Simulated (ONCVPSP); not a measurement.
## Scattering properties, ONCV potential for francium

- Element: francium
- Generator: ONCVPSP 4.0.1
- Type: optimised norm-conserving Vanderbilt (ONCV)
- Functional: PBEsol
- Relativity: scalar-relativistic
- Frozen core: [Xe] 4f14 5d10
- Valence charge: 9
- Reference configuration: 6s2 6p6 7p1
- Partial waves: 6s: rc 2.70 bohr, ncon 4, nbas 7, qcut 4.3 1/bohr, 3 projectors, debl 0.9 Ha; 6p+7p: rc 3.95 bohr, ncon 4, nbas 7, qcut 3.8 1/bohr, 2 projectors; d scattering state at 0.34 Ha: rc 4.30 bohr, ncon 4, nbas 7, qcut 1.9 1/bohr, 2 projectors, debl 3.1 Ha
- Local potential: polynomial inside 2.45 bohr (lpopt 5, dvloc0 -1 Ha)
- Core correction: polynomial model core, fcfact 0.4

In the s channel the program set the typed energies aside and used -1.104, 0.250, 1.150 Ha. In the d channel the program set the typed energies aside and used 0.050, 3.150 Ha.

The phase is arctan(r·R′/R) of the radial function R(r), unwrapped; energies in Ha, scanned from -3 to 5 Ha. A pole is an energy at which the radial function vanishes at the test radius. The pseudo phase is shifted by a multiple of π to meet the all-electron one at the reference energy, and phase errors are pseudo minus all-electron; the curves can meet again beyond the range given. Levels narrower than the energy grid can be missing from the lists of poles. Where the grid stepped over a known ghost or core level, its pole and its step of π were put in at the level’s energy.

```csv
channel,radius (bohr),reference energy (Ha),"poles, all-electron","poles, pseudo",unbroken range about the reference energy with phases within 0.05 rad,phase error 1 Ha above the reference energy (rad)
s,2.75,-1.10,"-0.91, 2.71","-0.91, 2.71, 4.80",below 4.3,+0.000
p,4.00,-0.05,"-0.46, 1.05, 3.37","-0.46, 1.02, 2.27, 4.20",below 1.4,-0.007
d,4.35,0.05,"-2.17, 0.19, 1.50, 3.55","0.23, 2.46, 3.43",0.0 to 0.2,+2.619
```

Note: no bound ghost flagged; GHOST(+) flagged for d at 66.8 eV, s at 129.0 eV.

Phases in the s channel:

```csv
E (Ha),all-electron,pseudo
-2.98,1.359,1.359
-2.54,1.324,1.324
-2.10,1.259,1.259
-1.66,1.072,1.072
-1.22,-0.934,-0.934
-0.78,-1.648,-1.648
-0.34,-1.833,-1.833
0.10,-2.114,-2.114
0.54,-3.182,-3.182
0.98,-4.245,-4.245
1.42,-4.502,-4.502
1.86,-4.607,-4.607
2.30,-4.669,-4.669
2.74,-4.716,-4.716
3.18,-4.758,-4.759
3.62,-4.807,-4.809
4.06,-4.879,-4.889
4.50,-5.039,-5.200
4.94,-5.818,-8.125
```

Timing: the ONCVPSP run behind this took 5.9 s (wall time) on one thread (processor not recorded).
